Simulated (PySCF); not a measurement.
# $^{29}$Si chemical shifts

Method: structure optimised with GFN2-xTB, shieldings: GIAO PBE0/pcSseg-1, in PySCF 2.14.0 with density-fitted response routines (one averaged value for each set of equivalent atoms, non-relativistic, gas phase, one conformer).

Shieldings were converted by a linear fit to measured shifts: $^{29}$Si: δ = 279.94 − 0.822σ (rms 8.9 ppm, 72 shifts, 25.8 ppm with the 6 outliers that the fit left out vs TMS, solution or neat liquid). Occasional misses reach two or three times the rms, and more in compound classes unlike the fitted ones.

Problem. Give the $^{29}$Si shifts of `O=P1(N([SiH3])[SiH3])C=CC=C1`, `C[Si@@H](S)[SiH2]O[SiH3]`.

Solution. 
| compound | environment | δ (ppm) |
| --- | --- | --- |
| O=P1(N([SiH3])[SiH3])C=CC=C1 | silicon bonded to N, 3 H (×2) | -50.7 |
| [CH3:1][Si@@H:2]([SH:3])[SiH2:4][O:5][SiH3:6] | Si4: silicon bonded to O, Si, 2 H | -34.0 |
| [CH3:1][Si@@H:2]([SH:3])[SiH2:4][O:5][SiH3:6] | Si2: silicon bonded to C, S, Si, H | -34.5 |
| [CH3:1][Si@@H:2]([SH:3])[SiH2:4][O:5][SiH3:6] | Si6: silicon bonded to O, 3 H | -40.2 |

Problem. Match the shifts -5.8, -16.7, -36.5, -55.1 ppm to `CO[SiH2]P`, `C#CC[C@@](F)(CF)[SiH2]C`, `C=C[C@H](C)[SiH3]`, `CO[Si@H](S)CC(C)=S`.

Solution. -5.8: CO[Si@H](S)CC(C)=S (silicon bonded to C, O, S, H); -16.7: CO[SiH2]P (silicon bonded to O, P, 2 H); -36.5: C#CC[C@@](F)(CF)[SiH2]C (silicon bonded to 2 C, 2 H); -55.1: C=C[C@H](C)[SiH3] (silicon bonded to C, 3 H).

Time and hardware: 6 timed runs behind this (PBE0/pcSseg-1 NMR shielding; inputs of 11 to 19 atoms) took 27 s to 2.1 min of wall time each (median 43 s), on one thread of various Arm Neoverse and Intel Xeon processors (where recorded). Some hosts were shared with other jobs, which can slow a run.
